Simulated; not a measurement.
The numbers below are computed, except where a source is named.
The mean radii <r> (bohr) of the occupied orbitals of an atom or ion are listed with their occupations. Code: a radial shooting solver on a logarithmic mesh with Libxc functionals. Model: Dirac Kohn-Sham, XLYP, spin-unpolarised, spherical densities, point nucleus.

orbital     occ.       <r>
1s1/2          2  0.009004
2s1/2          2   0.03702
2p1/2          2   0.02852
2p3/2          4   0.04282
3s1/2          2   0.09916
3p1/2          2   0.09169
3p3/2          4    0.1172
3d3/2          4   0.09966
3d5/2          6    0.1064
4s1/2          2    0.2132
4p1/2          2    0.2092
4p3/2          4    0.2553
4d3/2          4    0.2463
4d5/2          6    0.2580
4f5/2          6    0.2369
4f7/2          8    0.2424
5s1/2          2    0.4196
5p1/2          2    0.4263
5p3/2          4    0.5148
5d3/2          4    0.5399
5d5/2          6    0.5649
6s1/2          2    0.8385
6p1/2          2    0.8889
5f5/2          6    0.6351
5f7/2          8    0.6500
6p3/2          4     1.109
6d3/2          4     1.363
6d5/2          6     1.457
7s1/2          2     1.954
7p1/2    1.33333     2.342
7p3/2    2.66667     3.397

Name the element and its charge. Open shells, if any, are shared by 2j + 1.

Answer. Z = 116, livermorium, charge 0: Lv in [Rn] 5f14 6d10 7s2 7p4. The 1s radius gives Z: for a bare nucleus <r> = (2 gamma + 1)/(2Z) with gamma = sqrt(1 - (Z/c)^2), 0.0089 bohr for Z = 116, and screening makes it slightly larger (0.009004 here). The occupations add up to 116, and the charge is Z minus that.

Run time: the calculation behind this took 0.28 s of wall time on one thread (processor not recorded).
